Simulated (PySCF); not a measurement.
The aim was a calculation of HO3W (SMILES [O]=[W](=[O])[OH]), doublet, at a GFN2-xTB geometry (such geometries of metal compounds can be far from the true shape) (the multiplicity is a formal guess) (core potentials on W) with PBE0/def2-SVP (PySCF).

PySCF was given this input:
```python
from pyscf import gto, scf, dft

mol = gto.M(
    atom='''
W     0.01456069   -0.01714219    0.01285306
O     1.58355816   -0.43195623   -0.47574771
O    -0.52698380   -0.81194065    1.40841009
O    -0.99842751    1.17544104   -0.88133481
O    -0.99842751    1.17544104   -0.88133481
H    -1.54266621    1.81616908   -1.36174677
''',
    basis='def2-svp',
    ecp={'W': 'def2-svp'},
    charge=0,
    spin=1,
    verbose=4,
)

mf = dft.UKS(mol)
mf.xc = 'pbe0'
mf.kernel()
```

What the program printed (banner, timings and long lists left out):

```
PySCF version 2.14.0

[INPUT] verbose = 4
[INPUT] num. atoms = 6
[INPUT] num. electrons = 47
[INPUT] charge = 0
[INPUT] spin (= nelec alpha-beta = 2S) = 1
[INPUT] symmetry False subgroup None
[INPUT] Mole.unit = angstrom
[INPUT] Symbol           X                Y                Z      unit          X                Y                Z       unit  Magmom
[INPUT]  1 W      0.014560690000  -0.017142190000   0.012853060000 AA    0.027515716285  -0.032394044275   0.024288763263 Bohr   0.0
[INPUT]  2 O      1.583558160000  -0.431956230000  -0.475747710000 AA    2.992491224720  -0.816278972500  -0.899032876289 Bohr   0.0
[INPUT]  3 O     -0.526983800000  -0.811940650000   1.408410090000 AA   -0.995855054083  -1.534345457901   2.661509341174 Bohr   0.0
[INPUT]  4 O     -0.998427510000   1.175441040000  -0.881334810000 AA   -1.886754549131   2.221261641174  -1.665481414946 Bohr   0.0
[INPUT]  5 O     -0.998427510000   1.175441040000  -0.881334810000 AA   -1.886754549131   2.221261641174  -1.665481414946 Bohr   0.0
[INPUT]  6 H     -1.542666210000   1.816169080000  -1.361746770000 AA   -2.915216638521   3.432062157103  -2.573328446311 Bohr   0.0

WARN: Atoms [3 4] have the same coordinates

WARN: Atoms [4 3] have the same coordinates

Traceback (most recent call last):
  File "input.py", line 3, in <module>
  File "site-packages/pyscf/gto/mole.py", line 119, in M
  File "site-packages/pyscf/gto/mole.py", line 2624, in build
  File "site-packages/pyscf/gto/mole.py", line 2854, in dump_input
  File "site-packages/pyscf/gto/mole.py", line 2440, in enuc
  File "site-packages/pyscf/gto/mole.py", line 1545, in classical_coulomb_energy
RuntimeError: Ill geometry
```

Find the mistake and give the fix.

The line of atom 4 was pasted twice. The program stops before any SCF cycle: `RuntimeError: Ill geometry`. Mend: delete the second copy.
```diff
     atom='''
-W     0.01456069   -0.01714219    0.01285306
-O     1.58355816   -0.43195623   -0.47574771
-O    -0.52698380   -0.81194065    1.40841009
-O    -0.99842751    1.17544104   -0.88133481
-O    -0.99842751    1.17544104   -0.88133481
-H    -1.54266621    1.81616908   -1.36174677
+W     0.014561   -0.017142    0.012853
+O     1.583558   -0.431956   -0.475748
+O    -0.526984   -0.811941    1.408410
+O    -0.998428    1.175441   -0.881335
+H    -1.542666    1.816169   -1.361747
 ''',
```
The mended run converges to -293.02887 Eh.
